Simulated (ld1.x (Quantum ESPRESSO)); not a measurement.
Before and after: TM potential for Pa (Z = 91)

* Element: Pa
* Generator: ld1.x (Quantum ESPRESSO) 7.5
* Type: norm-conserving Troullier–Martins (Kleinman–Bylander form)
* Functional: PBEsol
* Relativity: scalar-relativistic
* Frozen core: [Xe] 4f14 5d10
* Valence charge: 13
* Reference configuration: 5f2 6s2 6p6 6d1 7s1.5 7p0 (charge +0.5)
* Partial waves: 6s (bound): rc 1.40 bohr; 6p (bound): rc 1.85 bohr; 6d (bound): rc 4.10 bohr; 5f (bound): rc 1.85 bohr
* Local potential: all-electron potential smoothed inside 2.05 bohr (lloc = -1)
* Core correction: none

Occupied shells without a wave of their own: 7s. They enter only through the test configuration that unscreens the potential.

Change: wave 6s (bound): rc 1.40 bohr becomes 6s (bound): rc 1.64 bohr.

Cutoffs: the cutoffs (Ry, on a coarse ladder) from which the occupation-weighted sum of valence levels, in a spherical-Bessel basis at the reference potential, stays within 10 and 1 mRy of its value at 400 Ry; they do not see the model core or the augmentation charge, which bear on the density cutoff. Errors are all-electron minus pseudo energies relative to the spin-unpolarised reference configuration.

Question: What does the change do?

Answer: The potential gets neither clearly harder nor softer (80 Ry and 100 Ry → 80 Ry and 90 Ry); the number of tests that count goes from 6 to 7; of the 6 tests that both files solve, the error grows in 1 and shrinks in 5 by more than 15 % and 0.3 meV (median size 75.5 → 55.4 meV); neither file shows a bound ghost at the reference potential, the only one tested.

| quantity | base | changed |
| --- | --- | --- |
| cutoff, loose | 80 Ry | 80 Ry |
| cutoff, tight | 100 Ry | 90 Ry |
| bound ghosts | none | none |
| largest miss of a reference level, eV | 0.12 | 0.09 |
| tests counted (converged, no solver errors) | 6 of 7 | 7 of 7 |
| error for 5f2 6s2 6p6 6d1 7s2 7p0, meV [ΔE -2.69 eV] | +53 | +42 |
| error for 5f2 6s2 6p6 6d1 7s1 7p0, meV [ΔE 3.94 eV] | -68 | -55 |
| error for 5f2 6s2 6p6 6d1 7s0 7p0, meV [ΔE 15.75 eV] | -267 | -217 |
| error for 5f2 6s2 6p5 6d1 7s2 7p0, meV [ΔE 24.01 eV] | +83 | +56 |
| error for 5f1 6s2 6p6 6d2 7s2 7p0, meV [ΔE -1.67 eV] | +159 | +129 |
| error for 5f3 6s2 6p6 6d0 7s2 7p0, meV [ΔE -1.90 eV] | -2.0 | -13 |
| s: phases at 4.46 bohr within 0.05 rad from the reference energy up to (Ry; the scan ends near 5) | -0.7 | -0.7 |
| p: phases at 4.46 bohr within 0.05 rad from the reference energy up to (Ry; the scan ends near 5) | -0.2 | -0.2 |
| d: phases at 4.46 bohr within 0.05 rad from the reference energy up to (Ry; the scan ends near 5) | 0.7 | 0.7 |
| f: phases at 4.46 bohr within 0.05 rad from the reference energy up to (Ry; the scan ends near 5) | 2.3 | 2.3 |

Base: Tests not counted: 5f2 6s2 6p6 6d1 7s0 7p2 (solver errors, printed error -1050 eV). ld1.x printed “convergence not achieved” for 5 of the counted tests; their residual had stalled under 1e-8, short of the target of 1e-14. The 7s level has no wave, so the channel is fitted at the deeper level alone: the likely source of the large errors. Changed file: ld1.x printed “convergence not achieved” for 7 of the counted tests; their residual had stalled under 1e-8, short of the target of 1e-14. The 7s level has no wave, so the channel is fitted at the deeper level alone: the likely source of the large errors.

Run times: of two timed runs behind this, the shorter took 6.6 s of wall time and the longer 6.7 s, on one thread (processor not recorded).
